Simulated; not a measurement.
**Ligand exchange: KNH2 + C4H8O2 → KOH + C4H9NO**

Species: KNH2 `[NH2][K]`, singlet; C4H8O2 (butyric acid) `CCCC(=O)O`, singlet; KOH `[OH][K]`, singlet; C4H9NO (butyramide) `CCCC(N)=O`, singlet. The partners trade NH2 for OH: K–NH2 and C–OH bonds give way to K–OH and C–NH2.

Shapes, held fixed at every level: PBE0-D4/def2-TZVP. Flexible molecules stand in one conformer, not always the lowest. Programs: an electronic-structure code. Electronic energies: no zero-point or thermal term.

**Question.** Estimate ΔE of this reaction.

**Answer.** The highest level, CCSD(T)/def2-TZVPP, gives ΔE = -78.8 kJ/mol; the levels span -87.7 to -78.8. The column of differences is taken from that level and isn't an error. No measured value is set beside it here. Correlated rows may include outer-core shells of K, which these sets cover unevenly.

```csv
level,kind,ΔE (kJ/mol),less CCSD(T)/def2-TZVPP
HF/def2-TZVPP,Hartree–Fock,-84.8,-6.0
PBE-D4/def2-TZVPP,GGA,-85.7,-6.9
PBE0-D4/def2-TZVPP,global hybrid,-87.5,-8.7
wB97M-V/def2-TZVPP,range-separated hybrid,-84.4,-5.6
B2PLYP/def2-TZVPP,double hybrid,-87.7,-8.9
MP2/def2-TZVPP,perturbation theory,-85.0,-6.2
CCSD/def2-TZVPP,coupled cluster or CI,-80.5,-1.7
CCSD(T)/def2-TZVPP,coupled cluster or CI,-78.8,0.0
```

Timing: 23 timed runs behind this (inputs of 3 to 15 atoms) needed 1.1 s to 2 min of wall time each (median 3.3 s), on 2 threads of AMD EPYC 7R13 (where recorded), plus one NVIDIA H100 GPU for 11 of the runs. Some hosts and some GPUs were shared, and the program was a development build.
